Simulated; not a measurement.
Excited configurations of Pu LXXII: one electron is placed in a higher orbital outside [Ar] 3d4. The ground configuration is [Ar] 3d5. Method: Dirac Kohn-Sham, LDA (Slater exchange, Perdew-Wang correlation), spin-unpolarised, spherical densities, point nucleus; open shells fill j = l - 1/2 first; computed with a radial shooting solver on a logarithmic mesh with Libxc functionals. Excitation = E - E(ground); binding = E(ion) - E, where the ion is the core of charge +72; n* = 72/sqrt(2 binding) in atomic units. These energies are relativistic, and a one-electron ion of charge +72 with no core already has n* below n in this formula (Dirac formula, point nucleus: 4d3/2 3.956, 4f5/2 3.980, 5s1/2 4.872, 5p1/2 4.872, 5d3/2 4.951, 6p1/2 5.869, 6f5/2 5.971, 7p1/2 6.866, 7f5/2 6.968). The quantum defect is therefore taken as that value minus n*, so that it holds no relativistic shift of the bare ion.

outer orbital  excitation (eV)  binding (eV)  quantum defect  eigenvalue (eV)  <r> (bohr)
4d3/2                   3879.4        4840.9           0.139          -4799.0      0.2615
4f5/2                   4146.0        4574.3           0.053          -4525.5      0.2351
5s1/2                   5321.8        3398.5           0.316          -3375.7      0.4318
5p1/2                   5388.8        3331.5           0.271          -3308.4      0.4270
5d3/2                   5678.5        3041.8           0.135          -3019.3      0.4409
6p1/2                   6470.6        2249.7           0.269          -2234.8      0.6388
6f5/2                   6702.8        2017.4           0.058          -2002.5      0.6431
7p1/2                   7099.7        1620.6           0.269          -1610.2      0.8922
7f5/2                   7242.5        1477.8           0.060          -1467.5      0.9092

The Delta-SCF ionisation energy is 8720.3 eV (NIST Atomic Spectra Database: 8710 eV, theoretical). Self-interaction in the functional shifts the binding energies and quantum defects, so they are the method's values and not measured ones. Spin polarisation and multiplet splitting are left out, so open shells lie too high by an amount that depends on their filling.

Beside tabulated values, note that spin-unpolarised runs miss the spin-polarisation part of the exchange energy of open shells.

Cost: 11 timed runs behind this needed 0.05 to 0.06 s of wall time each (median 0.06 s), on one thread (processor not recorded).
